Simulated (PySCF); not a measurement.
In(H)(OH)2(SH2) (H5InO2S), SMILES S.[OH][InH][OH] (of its parts, which are bonded in the computed structure), neutral, multiplicity 1.

Coordinates come from a B3LYP-D3(BJ)/def2-SVP optimisation. The structure was generated by enumeration; whether it is a known compound was not checked. The def2 effective core potentials stand for the cores of In; spin–orbit coupling is left out. One conformer was computed; it need not be the lowest.

Method: IEF-PCM-ωB97X/def2-SVP run with PySCF.

The values are the electrostatic part of the solvation free energy, E(continuum) − E(gas) at the gas-phase geometry, in a cavity of scaled van der Waals radii (PySCF's table); cavitation and dispersion terms are not included. A continuum can't describe solvent molecules that bind to the metal. In vacuum the orbital gap is 11.56 eV. The dipole moment in vacuum is 2.41 D.

```
solvent              ε  ΔG(elec) (kcal/mol)  dipole (D)  gap (eV)
---------------  -----  -------------------  ----------  --------
water            78.36                -10.2        3.13     11.82
dichloromethane   8.93                 -8.5        2.99     11.78
methanol         32.61                 -9.9        3.10     11.82
```
